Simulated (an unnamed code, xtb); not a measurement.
One start relaxed at several levels (xtb for GFN2-xTB, else the unnamed code in def2-TZVP; the unnamed code runs restricted): C3H6Si3, drawn as C#[Si][Si]1=C[C@@H]1[SiH3].

```xyz
12

Si    -0.8610    -1.6099     1.1222
Si     0.4764     0.6861    -0.1630
C     -0.1058     0.0913     1.2767
Si     0.2828     1.5551    -2.2100
C      1.3923     0.0624     1.2440
C      0.1481     2.1581    -3.6308
H     -2.2368    -1.4860     0.6189
H     -0.8814    -2.2514     2.4448
H     -0.0748    -2.4397     0.1954
H     -0.5312     0.8332     1.9832
H      2.3351    -0.1692     1.7199
H      0.0562     2.5699    -4.6013
```
Charge 0, spin multiplicity 1.

Bonds are judged by distance (1.2 times the sum of covalent radii, 1.32 for bridging hydrogen, 1.5 where pieces are held stiffly; atoms across a flat four-ring of two O, N, S or halogen bridges, and doubly bridged s-block atoms, are not joined).

```tsv
level	first stationary point	lowering from it (kcal/mol)	final structure	point group	C–C bonds (Å)	C–Si bonds (Å)	Si–Si bonds (Å)	lowest mode (cm⁻¹)	rough cost (core-s, shared machine)
GFN2-xTB	minimum	0.0	lost Si–C (bonds: 1 C–C, 3 C–H, 3 C–Si, 3 H–Si, 1 Si–Si)	C1	1.338	1.710 to 1.884	2.238	40	-
PBE	minimum	0.0	lost Si–C; formed Si–C, Si–C (bonds: 1 C–C, 3 C–H, 5 C–Si, 3 H–Si, 1 Si–Si)	Cs	1.387	1.789 to 2.045	2.525	77	1000
PBE0	minimum	0.0	lost Si–C; formed Si–C, Si–C (bonds: 1 C–C, 3 C–H, 5 C–Si, 3 H–Si, 1 Si–Si)	Cs	___	___	___	81	2000
```

**Question.** Estimate the withheld PBE0 entries.

**Answer.** 
- PBE0, C–C bonds (Å): 1.369
- PBE0, C–Si bonds (Å): 1.773 to 2.046
- PBE0, Si–Si bonds (Å): 2.514

GFN2-xTB: Another start of this set ends 20.2 kcal/mol lower at this level ([SiH3]C#CC1=[SiH][SiH2]1; C1).
